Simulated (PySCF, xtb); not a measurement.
C₃H₆OSi, SMILES O1C[SiH2]C=C1.

xtb with GFN2-xTB at its own geometry gives an orbital gap of 4.17 eV and a dipole moment of 1.00 D.

Coordinates come from a PBE0-D3(BJ)/def2-SVP optimisation. The structure was generated by enumeration, and PubChem lists no compound with its InChIKey, so it may never have been made. Other conformers were not sampled.

### Question
What does PySCF with PBE/def2-TZVP give? (An estimate is asked for; the answer gives what the named calculation found.)

### Answer
gap 4.67 eV (levels -5.53 and -0.86 eV), dipole 0.17 D.
